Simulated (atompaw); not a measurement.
# Logarithmic derivatives: chromium (Cr), PAW (atompaw)

- Element: Cr (Z = 24)
- Generator: atompaw 4.2.0.5
- Type: PAW
- Functional: PBE
- Relativity: scalar-relativistic
- Frozen core: [Ar]
- Valence charge: 6
- Reference configuration: 3d5 4s1 4p0
- Partial waves: 4s (bound): rc 2.25 bohr; 4s channel at 1.05 Ry: rc 2.25 bohr; 4p (bound, empty): rc 3.00 bohr; 4p channel at 3.8 Ry: rc 3.00 bohr; 3d (bound): rc 1.30 bohr; 3d channel at 2.05 Ry: rc 1.30 bohr
- Local potential: bessel scheme, radius 2.10 bohr
- Core correction: smooth core density matched at 1.50 bohr
- Augmentation charge: besselshape compensation charge, radius 2.95 bohr; PAW radius 3.00 bohr; waves and projectors: custom polynom2 7 10 vanderbiltortho

The phase is arctan(r·u′/u) with u = r·R(r), unwrapped; energies in Ry, scanned from -2 to 5 Ry. A pole is an energy at which the radial function vanishes at the test radius. The pseudo phase is shifted by a multiple of π to meet the all-electron one at the reference energy, and phase errors are pseudo minus all-electron; the curves can meet again beyond the range given. Levels narrower than the energy grid can be missing from the lists of poles. Where the grid stepped over a known ghost or core level, its pole and its step of π were put in at the level’s energy.

```csv
channel,radius (bohr),reference energy (Ry),"poles, all-electron","poles, pseudo",unbroken range about the reference energy with phases within 0.05 rad,phase error 1 Ry above the reference energy (rad)
s,3.01,-0.29,1.03,"-1.66, 1.03",-1.7 to 3.5,+0.000
p,3.01,-0.07,1.82,1.81,the whole range,-0.002
d,3.01,-0.21,"-0.09, 3.23","-0.09, 3.25",the whole range,+0.002
```

Note: ghost state, extra bound levels that the all-electron valence spectrum of the same l lacks: s at -22.5 eV. A true bound ghost makes a file unfit for plane-wave use.

Phases in the s channel:

```json
{"E (Ry)": "-2.00", "all-electron": "1.283", "pseudo": "4.423"}
{"E (Ry)": "-1.52", "all-electron": "1.214", "pseudo": "1.219"}
{"E (Ry)": "-1.04", "all-electron": "1.066", "pseudo": "1.067"}
{"E (Ry)": "-0.56", "all-electron": "0.561", "pseudo": "0.561"}
{"E (Ry)": "-0.08", "all-electron": "-0.893", "pseudo": "-0.893"}
{"E (Ry)": "0.40", "all-electron": "-1.384", "pseudo": "-1.384"}
{"E (Ry)": "0.88", "all-electron": "-1.539", "pseudo": "-1.539"}
{"E (Ry)": "1.36", "all-electron": "-1.626", "pseudo": "-1.626"}
{"E (Ry)": "1.84", "all-electron": "-1.698", "pseudo": "-1.698"}
{"E (Ry)": "2.32", "all-electron": "-1.781", "pseudo": "-1.780"}
{"E (Ry)": "2.80", "all-electron": "-1.915", "pseudo": "-1.912"}
{"E (Ry)": "3.28", "all-electron": "-2.259", "pseudo": "-2.237"}
{"E (Ry)": "3.76", "all-electron": "-3.449", "pseudo": "-3.366"}
{"E (Ry)": "4.24", "all-electron": "-4.250", "pseudo": "-4.218"}
{"E (Ry)": "4.72", "all-electron": "-4.471", "pseudo": "-4.455"}
```

Run time: the atompaw run behind this needed 4.3 s on one thread (processor not recorded).
